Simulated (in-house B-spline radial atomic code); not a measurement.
## Am⁴⁺: [Rn] (5f5/2)4 (6g9/2)1 (an excited or competing configuration)

Level of theory: Dirac-Hartree-Fock, average of the jj configuration, Fermi nucleus of rms radius 5.9048 fm; calculated with a radial B-spline atomic code at the basis-set limit.

Screening seen three ways: the hydrogenic charge with the same mean radius, Z_r = [3n² - l(l+1)]/(2<r>), the one with the same energy, Z_e = n√(-2ε), and Slater's rules. Values are occupation-weighted means over j. An effective charge above Z reflects the relativistic contraction of the inner shells.

| shell | electrons | ε (eV) | <r> (bohr) | Z_r | Z_e | Slater |
| --- | --- | --- | --- | --- | --- | --- |
| 1s | 2 | -125970 | 0.01302 | 115.25 | 96.22 | 94.70 |
| 2s | 2 | -24059 | 0.05377 | 111.58 | 84.10 | 90.85 |
| 2p | 6 | -20204 | 0.05047 | 99.07 | 77.07 | 90.85 |
| 3s | 2 | -6268.3 | 0.1401 | 96.37 | 64.39 | 83.75 |
| 3p | 6 | -5174.7 | 0.1441 | 86.74 | 58.51 | 83.75 |
| 3d | 10 | -4087.9 | 0.133 | 78.95 | 52.00 | 73.85 |
| 4s | 2 | -1717.7 | 0.3036 | 79.05 | 44.94 | 67.25 |
| 4p | 6 | -1350.2 | 0.3254 | 70.67 | 39.85 | 67.25 |
| 4d | 10 | -940.51 | 0.3395 | 61.85 | 33.26 | 55.85 |
| 4f | 14 | -537.15 | 0.3337 | 53.95 | 25.13 | 44.45 |
| 5s | 2 | -446.97 | 0.6296 | 59.56 | 28.66 | 37.35 |
| 5p | 6 | -326.81 | 0.702 | 52.00 | 24.51 | 37.35 |
| 5d | 10 | -185.35 | 0.8201 | 42.07 | 18.45 | 23.85 |
| 6s | 2 | -114.67 | 1.351 | 39.97 | 17.42 | 13.85 |
| 6p | 6 | -79.821 | 1.583 | 33.47 | 14.53 | 13.85 |
| 5f | 4 | -65.973 | 1.118 | 28.18 | 11.01 | 15.95 |
| 6g | 1 | -9.5629 | 8.589 | 5.12 | 5.03 | - |

The least bound orbital is 6g9/2 at -9.563 eV, and it is also the most diffuse (<r> = 8.589 bohr).

For the 1s electron the small component carries 13.7 % of the norm, the zero-frequency Breit interaction raises the level by 572.1 eV, self-energy by 399.4 eV, and vacuum polarisation lowers it by 104.4 eV.

Time and hardware: the run behind this took 1.9 s of wall time on one thread (processor not recorded).
